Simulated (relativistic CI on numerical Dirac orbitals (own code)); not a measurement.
## Ra LXXIX: sensitivity of the levels to the model

Base calculation: Dirac-Coulomb-Breit CI, KLI orbitals optimised for each configuration, QED by a radiative potential, unscaled Slater integrals.

Configuration list (outside the closed core 1s2): 2s²2p⁶, 2s²2p⁵3s, 2s²2p⁵3p, 2s²2p⁵3d, 2s2p⁶3s, 2s2p⁶3p, 2s2p⁶3d, 2s²2p⁵4s, 2s²2p⁵4p, 2s²2p⁵4d, 2s²2p⁵4f, 2s²2p⁴3s², 2s²2p⁴3s3p, 2s²2p⁵5s, 2s²2p⁴3s3d, 2s²2p⁵5p, 2s²2p⁴3p², 2s²2p⁵5d, 2s²2p⁵5f, 2s²2p⁵5g, 2s2p⁶4s, 2s²2p⁴3p3d, 2s2p⁶4p, 2s2p⁶4d, 2s2p⁵3s², 2s2p⁶4f, 2s²2p⁴3d², 2s2p⁵3s3p, 2s2p⁵3s3d, 2s2p⁵3p², 2s2p⁶5s, 2s2p⁵3p3d, 2s2p⁶5p, 2s2p⁶5d, 2s2p⁶5f, 2s2p⁶5g. Levels of other configurations are missing.

Variants: (1) P86 correlation estimate; (2) configuration mixing switched off; (3) one mean potential for all configurations. Shifts of the energy above 2s²2p⁶ ¹S0, in eV, for the lowest level and the first level of each name with at least 55 % of one term (blank where a level changes its place among those of its configuration and J or its character, or is not in the variant):

| Level | Base | Δ(1) | Δ(2) | Δ(3) |
| --- | --- | --- | --- | --- |
| 2s²2p⁶ ¹S0 | 0.0 | 0.0 | 0.0 | 0.0 |
| 2s²2p⁵3s ³P°2 | 11789.1 | +1.3 | -0.4 | -2.6 |
| 2s²2p⁵3s ¹P°1 | 11800.2 | +1.3 | -0.4 | -2.6 |
| 2s²2p⁵3p ³D3 | 12862.5 | +1.3 | -0.8 | -2.4 |
| 2s²2p⁵3p ¹P1 | 12863.4 | +1.3 | -0.4 | -2.4 |
| 2s²2p⁵3p ³P2 | 12879.6 | +1.3 | -0.8 | -2.4 |
| 2s²2p⁵3p ¹S0 | 12953.2 | +1.3 | +0.6 | -1.2 |
| 2s²2p⁵3d ³P°0 | 13061.5 | +1.1 | -0.8 | -2.7 |
| 2s²2p⁵3d ³P°1 | 13073.6 | +1.1 | -0.9 | -2.7 |
| 2s²2p⁵3d ³F°4 | 13260.5 | +1.1 | -1.2 | -2.7 |
| 2s²2p⁵3d ³D°3 | 13282.6 | +1.1 | -1.2 | -2.7 |
| 2s²2p⁵3d ¹P°1 | 13317.1 | +1.1 | -0.7 | -2.7 |
| 2s²2p⁵3s ³P°0 | 14933.0 | +1.3 | -0.1 | -2.2 |
| 2s²2p⁵3s ³P°1 | 14936.3 | +1.3 | -0.6 | -2.2 |
| 2s²2p⁵3p ³D1 | 15123.3 | +1.3 | -0.7 | -2.1 |
| 2s²2p⁵3p ³P0 | 15189.7 | +1.3 | +1.1 | -1.3 |
| 2s2p⁶3s ³S1 | 15574.1 | +1.4 | +0.7 | -2.0 |
| 2s2p⁶3s ¹S0 | 15622.7 | +1.4 | -0.7 | -1.4 |
| 2s2p⁶3p ³P°1 | 15776.2 | +1.4 | -0.1 | -2.0 |
| 2s2p⁶3p ³P°0 | 15777.7 | +1.4 | -1.7 | -2.0 |
| 2s²2p⁵3d ³F°2 | 16216.7 | +1.1 | -1.5 | -2.3 |
| 2s2p⁶3p ³P°2 | 16655.5 | +1.4 | -1.1 | -2.0 |

At this charge energies of transitions that change n are usually good to better than 1 %, and those within a shell (Δn = 0) to a few per cent.

Ionisation energy from the two ground configurations alone: base 22895.9 eV. The NIST ASD value (theoretical) is 22900 eV.

LS names give the leading component of a level, which can be under half, so a name can repeat, a term be missing and a line seem to break the LS rules.

Timing: 4 timed runs behind this took 2.4 to 2.8 s of wall time each, on one thread (processor not recorded).
